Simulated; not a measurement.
Input file for the program: R-RI-MP2/aug-cc-pVQZ on NH3 (SMILES N). The basis file is the Basis Set Exchange's JSON of that set.

Input:
```yaml
crystal:
  periodic: [false, false, false]
  atoms:
    - {symbol: N, position_ang: [0.00000000, -0.00002166, 0.27906864]}
    - {symbol: H, position_ang: [-0.00000000, 0.94280068, -0.09306197]}
    - {symbol: H, position_ang: [0.81651180, -0.47143951, -0.09305334]}
    - {symbol: H, position_ang: [-0.81651180, -0.47143951, -0.09305334]}
basis:
  gaussian:
    orbitals: aug-cc-pVQZ
    fitting: {mean_field: def2-universal-JKFIT, correlation: aug-cc-pVQZ-RIFIT.json}
magnetization: {spin_polarized: false}
correlation: {method: mp2, electrons: outside_noble_gas}
scf: {lower_state_search: off}
```

Question: Give the final energy of this run.

Answer: -56.4777 hartree.
